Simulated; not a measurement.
Values are calculated unless marked as measured or tabulated.
All-electron atom: Es II in [Rn] 5f11 7s1. Code: a radial shooting solver on a logarithmic mesh with Libxc functionals. Model: Dirac Kohn-Sham, exchange-only B88, spin-unpolarised, spherical densities, point nucleus; open shells are shared between the two j in proportion to 2j + 1.

Spin-orbit splittings of the eigenvalues, e(l+1/2) - e(l-1/2), with zeta = 2 splitting/(2l+1) and mean radii in bohr:

| shell | occ. | splitting (eV) | zeta (eV) | <r> j=l-1/2 | <r> j=l+1/2 |
|---|---|---|---|---|---|
| 2p | 6 | 5559 | 3706 | 0.04023 | 0.05148 |
| 3p | 6 | 1306 | 870.4 | 0.1228 | 0.1430 |
| 3d | 10 | 252.3 | 100.9 | 0.1227 | 0.1285 |
| 4p | 6 | 352.8 | 235.2 | 0.2808 | 0.3193 |
| 4d | 10 | 62.86 | 25.14 | 0.3133 | 0.3244 |
| 4f | 14 | ? | ? | 0.3076 | 0.3129 |
| 5p | 6 | 90.62 | 60.42 | 0.5962 | 0.6775 |
| 5d | 10 | 13.40 | 5.362 | 0.7427 | 0.7707 |
| 5f | 11 | 1.780 | 0.5085 | 1.139 | 1.188 |
| 6p | 6 | 13.74 | 9.161 | 1.432 | 1.718 |

Estimate the 4f splitting.

Answer. 17.34 eV (zeta = 4.955 eV).

The calculation behind this took 0.2 s (wall time) on one thread (processor not recorded).
